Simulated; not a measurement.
Reactions of C$_{2}$H$_{7}$FOSi, SMILES `CO[SiH2]CF`.

Gas-phase electronic energies from the program, PBE0-D4/def2-TZVP geometries. CBS: MP2 limit from def2 TZ/QZ plus the TZ coupled-cluster correction, frozen cores. This one scheme is used for every species. DFT in def2-TZVPP. B3LYP here is the variant with VWN-RPA as its local correlation; programs differ in this. Each species was taken in one conformer, which may not be the lowest. Close contacts that the SMILES don't draw, and that count in the energies: Al···F 2.01 Å in `FC[SiH2][NH][AlH2]`.

```tsv
reaction	CCSD(T)/CBS(def2) (kJ/mol)
`CO[SiH2]CF` → `COC[SiH2]F`	-53
`CO[SiH2]CF` + `C=NB(O)F` → `CO[SiH2]B(O)F` + `C=NCF`	?
`CO[SiH2]CF` + `COBF` → `CO[SiH2]OC` + `FBCF`	26
`CO[SiH2]CF` → `C[SiH2]C(O)F`	?
`CO[SiH2]CF` + H–F → `FC[SiH2]F` + CH₃OH	-35
`CO[SiH2]CF` → `CC[SiH](O)F`	-324
`CO[SiH2]CF` + H₂S → `CO[SiH2]CS` + H–F	-65
`CO[SiH2]CF` + `[NH2][AlH2]` → `FC[SiH2][NH][AlH2]` + CH₃OH	11
`CO[SiH2]CF` + `F[SiH](F)S` → `CO[SiH2]S[SiH](F)F` + fluoromethane	?
`CO[SiH2]CF` → `FCOC[SiH3]`	124
```

Question: Fill in the missing values. (An estimate is asked.)

Answer: The calculation gave: `CO[SiH2]CF` + `C=NB(O)F` → `CO[SiH2]B(O)F` + `C=NCF`: +80.0 kJ/mol; `CO[SiH2]CF` → `C[SiH2]C(O)F`: +43.8 kJ/mol; `CO[SiH2]CF` + `F[SiH](F)S` → `CO[SiH2]S[SiH](F)F` + fluoromethane: -92.1 kJ/mol.

Largest T1 diagnostic: 0.013, for `C=NB(O)F`.

Wall times of runs on species here: CCSD(T)/def2-TZVPP single point (21 runs), 0.25 s to 6 min each. They ran on 2 to 4 threads of various AMD EPYC, Arm Neoverse and Intel Xeon processors (where recorded), plus one NVIDIA H100 GPU for one of the runs. Some shared hosts and GPUs; development build.
